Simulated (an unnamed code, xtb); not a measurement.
Final energies of C2H8Cl2Si2 (drawn as C[Si@H](Cl)C[SiH2]Cl), multiplicity 1 in kcal/mol relative to the start "torsions set: Cl3-Si2-C4-Si5 = 120 deg, Si2-C4-Si5-Cl6 = 120 deg, H7-C1-Si2-Cl3 = 0 deg", each level at its own relaxed geometry (xtb for GFN2-xTB, else the unnamed code in def2-TZVP; the unnamed code runs restricted). A star marks a level that ends at another structure (bonds, symmetry or shape) than PBE0. An optimiser finds the nearest stationary point, so a lower structure may exist.

The structure taken as zero, at PBE0/def2-TZVP:

```xyz
14

C     -2.0356    -0.4494    -0.1572
Si    -0.4732    -0.0745    -1.0860
Cl    -0.4385    -1.2340    -2.8023
C      1.0762    -0.4517    -0.1103
Si     1.6249     0.8134     1.1366
Cl     0.1647     1.1219     2.5638
H     -2.9072    -0.2450    -0.7822
H     -2.0980     0.1669     0.7430
H     -2.0670    -1.5000     0.1407
H     -0.4403     1.3373    -1.5449
H      0.9703    -1.4253     0.3796
H      1.9029    -0.5437    -0.8269
H      2.8382     0.3647     1.8608
H      1.8826     2.1196     0.4852
```
Charge 0, spin multiplicity 1.

Some of these ends are very flat (a mode under 20 cm⁻¹), so their symmetry is not resolved and earns no star.

| start | ends at PBE0 as | GFN2-xTB | PBE | PBE0 |
|---|---|---|---|---|
| force-field geometry of the drawing | same bonds (C1); against the zero: another conformation, C–Si–C–Si torsions 175° against 81° | 0.8 | 1.3 | … |
| flat 2D drawing with 0.05 A of noise | same bonds (C1); against the zero: another conformation, Cl–Si–C–Si torsions 54/87° against 60/159° | 0.8* | 1.3 | … |
| torsions set: Cl3-Si2-C4-Si5 = 0 deg, Si2-C4-Si5-Cl6 = -60 deg, H7-C1-Si2-Cl3 = 180 deg | same bonds (C1); against the zero: another conformation, Cl–Si–C–Si torsions 56/66° against 60/159° | -0.3 | 0.4 | 0.4 |
| torsions set: Cl3-Si2-C4-Si5 = 120 deg, Si2-C4-Si5-Cl6 = 120 deg, H7-C1-Si2-Cl3 = 0 deg | same bonds (C1) | 0.0 | 0.0 | 0.0 |

Question: Estimate the withheld PBE0 energies.

Answer: 
- force-field geometry of the drawing, PBE0: 1.2
- flat 2D drawing with 0.05 A of noise, PBE0: 1.2

* flat 2D drawing with 0.05 A of noise, GFN2-xTB: same bonds, stereoisomer C[Si@@H](Cl)C[SiH2]Cl (C1); against PBE0: Cl–Si 2.02/2.03 against 2.06 Å; Cl–Si–C–Si torsions 175/177° against 54/87°.
